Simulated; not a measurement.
Values are calculated unless marked as measured or tabulated.
Md3+, 98 electrons, occupied as [Rn] 5f10 7p2 (not the ground configuration).

Level of theory: Dirac Kohn-Sham, PBE, spin-unpolarised, spherical densities, finite nucleus; open shells are shared between the two j in proportion to 2j + 1; Fermi nuclear charge, rms radius 5.89 fm (estimated from 0.836 A^(1/3) + 0.57 fm) (a radial shooting solver on a logarithmic mesh with Libxc functionals).

Energy parts (eV):
part                       energy
total                  -974375.63
kinetic                1263204.80
electron-nucleus      -2575856.91
Hartree                 353782.08
exchange-correlation    -15505.61

Orbitals (lengths in bohr, moments of r in powers of bohr):
\begin{tabular}{lrrr}
orbital & occ. & eigenvalue (eV) & <1/r> \\ \hline
1s1/2 & 2 & -145814.5 & 146.4 \\
2s1/2 & 2 & -28291.45 & 37.89 \\
2p1/2 & 2 & -27418.09 & 37.99 \\
2p3/2 & 4 & -21260.09 & 25.41 \\
3s1/2 & 2 & -7384.112 & 13.61 \\
3p1/2 & 2 & -6973.793 & 13.55 \\
3p3/2 & 4 & -5520.672 & 10.21 \\
3d3/2 & 4 & -4874.887 & 10.11 \\
3d5/2 & 6 & -4597.910 & 9.509 \\
4s1/2 & 2 & -2015.070 & 5.839 \\
4p1/2 & 2 & -1822.613 & 5.737 \\
4p3/2 & 4 & -1426.309 & 4.594 \\
4d3/2 & 4 & -1122.705 & 4.422 \\
4d5/2 & 6 & -1052.751 & 4.210 \\
4f5/2 & 6 & -652.7676 & 3.974 \\
4f7/2 & 8 & -633.2129 & 3.895 \\
5s1/2 & 2 & -503.0583 & 2.658 \\
5p1/2 & 2 & -422.7485 & 2.549 \\
5p3/2 & 4 & -318.8311 & 2.112 \\
5d3/2 & 4 & -200.9461 & 1.898 \\
5d5/2 & 6 & -185.4722 & 1.813 \\
5f5/2 & 4.28571 & -54.2324 & 1.361 \\
5f7/2 & 5.71429 & -51.7306 & 1.327 \\
6s1/2 & 2 & -106.6077 & 1.141 \\
6p1/2 & 2 & -81.1188 & 1.033 \\
6p3/2 & 4 & -62.3555 & 0.8551 \\
7p1/2 & 0.666667 & -24.2615 & 0.4145 \\
7p3/2 & 1.33333 & -21.0212 & 0.3642 \\
\end{tabular}

The highest occupied level is 7p3/2 at -21.021 eV. The electron density at the nucleus is 1.328e+07 e/bohr^3.

Time and hardware: the calculation behind this took 0.21 s on one thread (processor not recorded).
